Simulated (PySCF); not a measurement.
hexa-1,5-dien-3-yne (C6H6), SMILES C=CC#CC=C.

Geometry optimised at PBE0-D3(BJ)/def2-SVP.

Two levels are set side by side: PBE/def2-TZVP (PySCF) and ωB97X/def2-TZVP (PySCF). Same geometry, gas phase. Differences are taken from unrounded values.

```json
[
 {"quantity": "orbital gap (eV)", "PBE": "3.18"},
 {"quantity": "highest occupied level (eV)", "PBE": "-5.61"},
 {"quantity": "lowest empty level (eV)", "PBE": "-2.43"},
 {"quantity": "dipole moment (D)", "PBE": "0.07"},
 {"quantity": "mean polarisability (bohr³)", "PBE": "86.5"}
]
```

These are the PBE values. What does ωB97X give? (An estimate is asked for; the answer gives what the named calculation found.)


```csv
quantity,ωB97X,PBE minus ωB97X
orbital gap (eV),9.10,-5.92
highest occupied level (eV),-8.63,3.02
lowest empty level (eV),0.47,-2.90
dipole moment (D),0.15,-0.08
mean polarisability (bohr³),80.7,5.8
```

PBE's occupied levels lie high since its potential decays too fast outside the molecule; exact exchange lowers them and widens the gap. PBE's more diffuse valence density responds more strongly to a field. Differences between two approximate levels are no errors against the true value.

Rough cost on one machine, each run with all the roots and properties that it gave: ωB97X against PBE within a factor of 2.
